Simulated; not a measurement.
Basis-set extrapolation for C2H9FSi2 (`C[SiH2][SiH](C)F`) (PBE0-D4/def2-TZVP geometry, frozen core). Multiplicity 1, RHF reference.

```json
{"": "HF", "def2-TZVPP": "-758.463224", "def2-QZVPP": "-758.490090"}
{"": "MP2 correlation", "def2-TZVPP": "-0.855377", "def2-QZVPP": "-0.921157"}
{"": "CCSD(T) correlation", "def2-TZVPP": "-0.947929", "def2-QZVPP": "not run"}
```

Energies in hartree. Use E(X) = E(∞) + A·exp(−7.88·√X) for Hartree–Fock and E(X) = E(∞) + B·X^(−2.97) for correlation, with X = 3 and 4, and add CCSD(T) minus MP2 of the smaller set to the MP2 limit.

**Question.** What is the CCSD(T) energy at the basis-set limit?

**Answer.** HF limit: -758.490090 + (-0.026866) × 0.13774 = -758.49379. MP2 limit: -0.921157 + (-0.065780) × 0.74074 = -0.96988. Higher-order term: -0.947929 − (-0.855377) = -0.09255. Total: -759.55622 hartree, 91.0 kcal/mol below CCSD(T)/def2-TZVPP.

Wall-clock times of runs on this molecule (14 atoms): PBE0-D4/def2-TZVPP single point, 1.9 s; CCSD(T)/def2-TZVPP single point, 4.3 min. They ran on 4 threads of AMD EPYC 9R45. The hosts were shared, so the times are rough. The program was a development build.
